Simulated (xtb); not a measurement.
xtb input:

```bash
xtb mol.xyz --gfn 1 --sp --chrg 1 --uhf 1
```
mol.xyz:
```
2

K     -0.00000000    -0.00000000    -1.56987413
Cl     0.00000000     0.00000000     1.75456520
```

**Question.** What final total energy does it print?

**Answer.** -4.10938 Eh (GFN1-xTB).
